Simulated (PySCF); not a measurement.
CH7ClOSi3, SMILES Cl[Si@@H]1OC[SiH2][SiH2]1.

Coordinates come from a PBE0-D3(BJ)/def2-SVP optimisation. The structure was generated by enumeration; whether it is a known compound was not checked. Other conformers were not sampled.

Two levels are set side by side: PBE/def2-TZVP (PySCF) and M06-2X/def2-TZVP (PySCF). Same geometry, gas phase. Differences are taken from unrounded values.

```csv
quantity,M06-2X,PBE,PBE minus M06-2X
orbital gap (eV),8.51,4.75,-3.75
highest occupied level (eV),-8.45,-6.33,2.12
lowest empty level (eV),0.05,-1.58,-1.63
dipole moment (D),1.67,1.31,-0.36
mean polarisability (bohr³),106.3,111.8,5.5
```

PBE's occupied levels lie high since its potential decays too fast outside the molecule; exact exchange lowers them and widens the gap. PBE's more diffuse valence density responds more strongly to a field. Differences between two approximate levels are no errors against the true value.

Rough cost on one machine, each run with all the roots and properties that it gave: M06-2X against PBE about 3 times.
